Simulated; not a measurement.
Results of a calculation; reference values are marked as such.
Lr43.125+, 59.875 electrons, occupied as [Kr] 4d10 4f(5/2: 6, 7/2: 7.875) (fractional occupations, a model configuration).

Code: a radial shooting solver on a logarithmic mesh with Libxc functionals. Model: Dirac Kohn-Sham, PBE, spin-unpolarised, spherical densities, finite nucleus; Fermi nuclear charge, rms radius 5.95 fm (estimated from 0.836 A^(1/3) + 0.57 fm).

Energy parts (eV):
total: -998798.76
kinetic: 1320767.88
electron-nucleus: -2565830.33
Hartree: 260652.80
exchange-correlation: -14389.11

Orbitals (lengths in bohr, moments of r in powers of bohr; <r^-3> diverges for s and p1/2; r(max) is where P^2 peaks):
orbital   occ.  eigenvalue (eV)  <r^-3>       <r^4>    r(max)  <1/r>  small-component weight
1s1/2        2        -154903.5       -   1.047e-07  0.006496  152.6                1.67e-01
2s1/2        2        -31560.99       -  0.00001329   0.04044  39.74                4.03e-02
2p1/2        2        -30670.47       -   7.251e-06   0.02770  39.89                4.07e-02
2p3/2        4        -23831.69   53790  0.00001714   0.03818  26.03                3.25e-02
3s1/2        2        -9395.804       -   0.0004686    0.1150  14.26                1.41e-02
3p1/2        2        -8975.892       -   0.0003861    0.1054  14.21                1.41e-02
3p3/2        4        -7345.672   14130   0.0007169    0.1259  10.51                1.17e-02
3d3/2        4        -6688.766    2547   0.0004381   0.09579  10.42                1.16e-02
3d5/2        6        -6382.060    1818   0.0005177    0.1010  9.772                1.11e-02
4s1/2        2        -3626.869       -    0.008581    0.2532  6.193                5.48e-03
4p1/2        2        -3428.025       -    0.008377    0.2477  6.101                5.40e-03
4p3/2        4        -2963.962    4138     0.01399    0.2848  4.849                4.51e-03
4d3/2        4        -2651.929   725.4     0.01327    0.2703  4.693                4.31e-03
4d5/2        6        -2568.951   503.8     0.01507    0.2802  4.470                4.11e-03
4f5/2        6        -2162.278   135.8     0.01211    0.2300  4.264                3.79e-03
4f7/2    7.875        -2137.875   125.2     0.01282    0.2342  4.180                3.71e-03

The highest occupied level is 4f7/2 at -2137.9 eV. The electron density at the nucleus is 1.569e+07 e/bohr^3.

The run behind this took 0.1 s of wall time on one thread of AMD EPYC 7R43. The host was shared with other jobs, which can slow a run.
